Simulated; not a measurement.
`[CH3][GeH]([SH])[Cl]` + CH₃SH → `C[S][GeH]([CH3])[Cl]` + H₂S at 600 K and 1 bar (ligand exchange at a Ge–S bond).

Gas-phase electronic energies from the program, PBE0-D4/def2-TZVP geometries. CCSD(T)/CBS is the MP2 limit (def2-TZVPP, def2-QZVPP) plus CCSD(T) − MP2 in def2-TZVPP, frozen cores. This one scheme is used for every species. For Ge outer-core shells are correlated without core-valence functions, which leaves a few kJ/mol of doubt a bond. Scalar relativity is left out up to krypton. Each species was taken in one conformer, which may not be the lowest.

```csv
species,CCSD(T)/CBS energy (Eh),H − E (kJ/mol),S (J/(mol·K))
`[CH3][GeH]([SH])[Cl]`,-2974.80654,205.8,445.2
CH₃SH,-438.22835,152.3,296.8
`C[S][GeH]([CH3])[Cl]`,-3014.06069,296.6,509.4
H₂S,-398.97279,60.8,230.9
```

H − E and S are ideal-gas, rigid-rotor, harmonic terms from PBE0-D4/def2-TZVP, for one conformer and one mirror image of each species. 1 Eh = 2625.50 kJ/mol, R = 8.31446 J/(mol·K).

By hand: ΔE, ΔH, ΔS and ΔG.

ΔE = (-3014.06069) + (-398.97279) − (-2974.80654) − (-438.22835) = 0.00141 Eh = 3.7 kJ/mol. Δ(H − E) = 296.6 + 60.8 − 205.8 − 152.3 = -0.7, so ΔH = 3.0 kJ/mol. ΔS = 509.4 + 230.9 − 445.2 − 296.8 = -1.7 J/(mol·K). ΔG = 3.0 − 600 × (-1.7)/1000 = 4.0 kJ/mol.

By hand: the equilibrium constant, and the temperature at which ΔG would vanish if ΔH and ΔS stayed fixed.

log₁₀ K = −ΔG/(RT ln 10) = -0.3. ΔH and −TΔS have one sign here, so there is no such temperature.

TΔS isn't small against ΔH here. The sign of ΔG lies within the doubt. A doubt of 5 kJ/mol in ΔE shifts log₁₀ K by 0.4 here. Other conformers and mirror images would add mixing entropy, several J/(mol·K) or more a flexible species. Modes under 60 cm⁻¹, often nearly free rotors, make the harmonic entropy too high. These are equilibria of isolated gas molecules and say nothing of rates. Largest T1 diagnostic: 0.010 (customary marks: 0.02 for closed shells, 0.045 for open ones).

ΔS is within the doubt of such terms, so its sign, and with it that verdict, could turn.

Wall-clock times of runs on species here (3 to 12 atoms): CCSD(T)/def2-TZVPP single point (4 runs), 0.3 to 9 s each on 2 to 4 threads, plus one NVIDIA H100 GPU for 2 of the runs; MP2/def2-QZVPP single point, 3.7 s on one NVIDIA H100 GPU, with 2 threads; PBE0-D4/def2-TZVP relaxation (4 runs), 0.6 to 22 s each on 2 to 4 threads, plus one NVIDIA H100 GPU for 2 of the runs; PBE0-D4/def2-TZVP vibrational analysis (4 runs), 2.9 s to 3.1 min each on 2 to 4 threads, plus one NVIDIA H100 GPU for 2 of the runs. They ran on AMD EPYC 7R13 or Intel Xeon 6975P-C (where recorded). Some hosts and some GPUs were shared, so the times are rough. The program was a development build.
